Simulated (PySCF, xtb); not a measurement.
Al(H)3(OH2) (AlH₅O), SMILES O.[AlH3] (of its parts, which are bonded in the computed structure), neutral, multiplicity 1.

GFN2-xTB run with xtb at its own geometry gives an orbital gap of 6.22 eV and a dipole moment of 5.81 D.

Coordinates come from a TPSSh-D3(BJ)/def2-TZVP optimisation.

### Question
What does PySCF with r2SCAN/def2-TZVPD give? (Estimate from the structure and the level; the computed values follow.)

### Answer
gap 5.43 eV (levels -6.64 and -1.21 eV), dipole 4.50 D.
